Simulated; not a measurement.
Values are calculated unless marked as measured or tabulated.
All-electron atom: Rf3+ in [Rn] 5f14 7s1 (the NIST ground configuration). Code: a radial shooting solver on a logarithmic mesh with Libxc functionals. Model: scalar-relativistic Kohn-Sham, PBE, spin-polarised, spherical densities, finite nucleus; open shells are filled with parallel spins first (spin-orbit coupling, left out, can overturn this in heavy ions); Fermi nuclear charge, rms radius 5.95 fm (estimated from 0.836 A^(1/3) + 0.57 fm).

Radial electron density D(r) = 4 pi r^2 rho(r):

r (bohr)  D(r) (e/bohr)   spin D(r)
0.001222          53.98     0.00212
0.001434          63.66     0.00246
0.00167           73.89     0.00280
0.001944          85.02     0.00314
0.002281          97.50     0.00349
0.002655          109.8     0.00377
0.003116          122.5     0.00398
0.003628          134.0     0.00407
0.004223          143.9     0.00399
0.004956          152.0     0.00369
0.005769          156.5     0.00318
0.006716          157.6     0.00245
0.007882          154.9     0.00150
0.009176          149.3    0.000577
0.01077           142.2   -0.000207
0.01254           136.7   -0.000496
0.01459           135.3  -0.0000784
0.01713           141.1     0.00128
0.01994           154.4     0.00333
0.0234            174.8     0.00572
0.02724           195.1     0.00730
0.03171           209.4     0.00727
0.03721           211.6     0.00508
0.04332           200.3     0.00184
0.05043           182.3   -0.000293
0.05918           169.1     0.00129
0.06889           172.1     0.00668
0.08085           190.4      0.0124
0.09412           207.2      0.0119
0.1096            205.4     0.00398
0.1286            179.4    -0.00448
0.1497            149.3    -0.00152
0.1743            137.4      0.0120
0.2045            148.4      0.0198
0.2381            158.9     0.00892
0.2794            144.8    -0.00373
0.3252            109.2      0.0117
0.3786            75.39      0.0444
0.4443            59.78      0.0457
0.5173            59.34     0.00171
0.607             58.38     -0.0249
0.7067            50.52      0.0245
0.8227            39.35       0.102
0.9654            28.93       0.113
1.124             21.31      0.0384
1.308             15.03     -0.0190
1.535             9.440      0.0574
1.787             5.406       0.258
2.098             2.729       0.474
2.442             1.391       0.554
2.843            0.7267       0.480
3.336            0.3566       0.306
3.884            0.1579       0.150
4.521           0.05530      0.0544
5.306           0.01294      0.0129
6.177          0.002180     0.00218
7.249         0.0002059    0.000206

D(r) has 5 maxima, at r = 0.00650, 0.0352, 0.100, 0.240, 0.551 bohr, and minima at 0.0140, 0.0621, 0.173, 0.477 bohr, inside which lie 1.80, 10.63, 30.22, 63.22 electrons.

Time and hardware: the calculation behind this took 0.4 s on one thread (processor not recorded).
